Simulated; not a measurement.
Values are calculated unless marked as measured or tabulated.
All-electron atom: Ac65+ in [Ar] 3d6.

Code: a radial shooting solver on a logarithmic mesh with Libxc functionals. Model: scalar-relativistic Kohn-Sham, r2SCAN, spin-polarised, spherical densities, finite nucleus; open shells are filled with parallel spins first (spin-orbit coupling, left out, can overturn this in heavy ions); meta-GGA in the generalised Kohn-Sham scheme; Fermi nuclear charge, rms radius 5.6697 fm.

Energy parts (eV):
part                       energy
total                  -583762.88
kinetic                 692697.80
electron-nucleus      -1344496.27
Hartree                  75430.35
exchange-correlation     -7394.75

Orbitals (lengths in bohr, moments of r in powers of bohr):
orbital  occ.  eigenvalue (eV)       <r^4>      <r^2>      <r>
1s up       1        -111758.7   2.334e-07  0.0002872  0.01433
1s down     1        -111758.7   2.333e-07  0.0002872  0.01433
2s up       1        -24356.20  0.00003179   0.004272  0.05996
2s down     1        -24324.78  0.00003167   0.004264  0.05990
2p up       3        -21197.81  0.00002783   0.003746  0.05533
2p down     3        -21171.70  0.00002769   0.003736  0.05526
3s up       1        -9100.756   0.0009704    0.02560   0.1497
3s down     1        -9065.991   0.0009774    0.02569   0.1500
3p up       3        -8195.032    0.001074    0.02650   0.1513
3p down     3        -8160.284    0.001083    0.02661   0.1517
3d up       5        -7454.546   0.0007618    0.02134   0.1358
3d down     1        -7409.027   0.0007720    0.02146   0.1362
4s up       0        -4621.884     0.01213    0.09377   0.2885
4s down     0        -4603.820     0.01225    0.09421   0.2892
4p up       0        -4269.340     0.01407     0.1004   0.2975
4p down     0        -4251.493     0.01424     0.1009   0.2983

The highest occupied level is 3d down at -7409.0 eV. The electron density at the nucleus is 5.274e+06 e/bohr^3 (large components only). The density falls to 0.001 e/bohr^3 at r = 0.51 bohr. For comparison, the ionisation energy in NIST's Atomic Spectra Database is 7430 eV (theoretical). In exact Kohn-Sham theory the highest level is minus the ionisation energy, but local and semilocal functionals leave it too shallow, through self-interaction and a potential that decays too fast; potentials with the right tail come closer.

Time and hardware: the run behind this took 0.11 s of wall time on one thread (processor not recorded).
